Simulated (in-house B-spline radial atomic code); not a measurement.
Ionisation energies with and without relativity, with size and susceptibility from the Dirac run. Dirac energy differences include first-order Breit, QED and recoil terms. NIST's values go from ground level to ground level; the uncertainty of those that are theory runs from under 0.1 % in few-electron ions to several per cent in heavy many-electron ones. Computed with a radial B-spline atomic code at the basis-set limit: non-relativistic Hartree-Fock and Dirac-Hartree-Fock, averages of the configuration (point nuclei without relativity, finite nuclei with it).

| ion | configuration | configuration after | ionisation non-relativistic (eV) | ionisation Dirac Breit and QED (eV) | tabulated value (eV) | radius at density 0.001 (bohr) | diamagnetic susceptibility (10⁻⁶ cm³/mol) |
| --- | --- | --- | --- | --- | --- | --- | --- |
| Fr | [Rn] 7s1 | [Xe] 4f14 5d10 6s2 6p6 | 3.199 | 3.582 | 4.072741 | 4.838 | -84.036 |
| Ra | [Rn] 7s2 | [Rn] 7s1 | ? | ? | ? | ? | ? |
| Ac | [Rn] 6d1 7s2 | [Rn] 7s2 | 6.057 | 4.277 | 5.380235 | 5.625 | -92.229 |
| Th | [Rn] 6d2 7s2 | [Rn] 6d1 7s2 | - | 5.182 | 6.3067 | 5.546 | -90.695 |
| Pa | [Rn] 5f2 6d1 7s2 | [Rn] 5f2 7s2 | ? | ? | ? | ? | ? |
| U | [Rn] 5f3 6d1 7s2 | [Rn] 5f3 7s2 | - | 4.511 | 6.19405 | 5.464 | -86.526 |
| Np | [Rn] 5f4 6d1 7s2 | [Rn] 5f4 6d1 7s1 | 4.411 | 5.326 | 6.26554 | 5.422 | -84.829 |
| Pu | [Rn] 5f6 7s2 | [Rn] 5f6 7s1 | 4.207 | 4.932 | 6.02576 | 5.328 | -81.764 |
| Am | [Rn] 5f7 7s2 | [Rn] 5f7 7s1 | 4.245 | 4.997 | 5.97381 | 5.292 | -80.148 |
| Cm | [Rn] 5f7 6d1 7s2 | [Rn] 5f7 7s2 | ? | ? | ? | ? | ? |
| Bk | [Rn] 5f9 7s2 | [Rn] 5f9 7s1 | 4.315 | 5.127 | 6.19785 | 5.225 | -77.085 |

Fill in the row of Ra.

ionisation non-relativistic (eV): 3.907; ionisation Dirac Breit and QED (eV): 4.351; tabulated value (eV): 5.278424; radius at density 0.001 (bohr): 5.572; diamagnetic susceptibility (10⁻⁶ cm³/mol): -92.321.

Fill in the row of Pa.

ionisation non-relativistic (eV): 6.311; ionisation Dirac Breit and QED (eV): 4.491; tabulated value (eV): 5.89; radius at density 0.001 (bohr): 5.511; diamagnetic susceptibility (10⁻⁶ cm³/mol): -88.317.

Fill in the row of Cm.

ionisation non-relativistic (eV): 6.504; ionisation Dirac Breit and QED (eV): 4.343; tabulated value (eV): 5.992241; radius at density 0.001 (bohr): 5.314; diamagnetic susceptibility (10⁻⁶ cm³/mol): -80.238.

Time and hardware: 42 timed runs behind this took 0.1 to 3.4 s of wall time each (median 1.8 s), on one thread (processor not recorded).
